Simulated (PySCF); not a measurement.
In(H)(vinyl)(OH) (C₂H₅InO), SMILES C=[CH][InH][OH].

Coordinates come from a PBE0-D3(BJ)/def2-SVP optimisation. The structure was generated by enumeration; whether it is a known compound was not checked. The def2 effective core potentials stand for the cores of In; spin–orbit coupling is left out. The values are those of a single conformer.

Two levels are set side by side: TDDFT-PBE/def2-SVPD (PySCF) and TDDFT-ωB97X/def2-SVPD (PySCF). Vertical, same geometry. The lowest singlet is HOMO−1→LUMO 99 % with PBE and HOMO→LUMO 94 % with the other functional; states are paired by order. Differences are taken from unrounded values.

| quantity | TDDFT-PBE |
|---|---|
| lowest singlet excitation (eV) | 4.36 |
| lowest triplet excitation (TDA) (eV) | 3.94 |
| first bright state (f over 0.05) (eV) | 5.75 |
| its oscillator strength | 0.15 |

Problem. These are the TDDFT-PBE values. What does TDDFT-ωB97X give? (The exact figures need the calculation; the answer reports its results.)

Solution. 
```json
[
 {"quantity": "lowest singlet excitation (eV)", "TDDFT-ωB97X": "5.19", "TDDFT-PBE minus TDDFT-ωB97X": "-0.83"},
 {"quantity": "lowest triplet excitation (TDA) (eV)", "TDDFT-ωB97X": "4.22", "TDDFT-PBE minus TDDFT-ωB97X": "-0.28"},
 {"quantity": "first bright state (f over 0.05) (eV)", "TDDFT-ωB97X": "6.55", "TDDFT-PBE minus TDDFT-ωB97X": "-0.80"},
 {"quantity": "its oscillator strength", "TDDFT-ωB97X": "0.24", "TDDFT-PBE minus TDDFT-ωB97X": "-0.09"}
]
```

A lower first singlet is the usual sign of a functional without exact exchange. Differences between two approximate levels are no errors against the true value.

Rough cost on one machine, each run with all the roots and properties that it gave: TDDFT-ωB97X against TDDFT-PBE about 7 times.
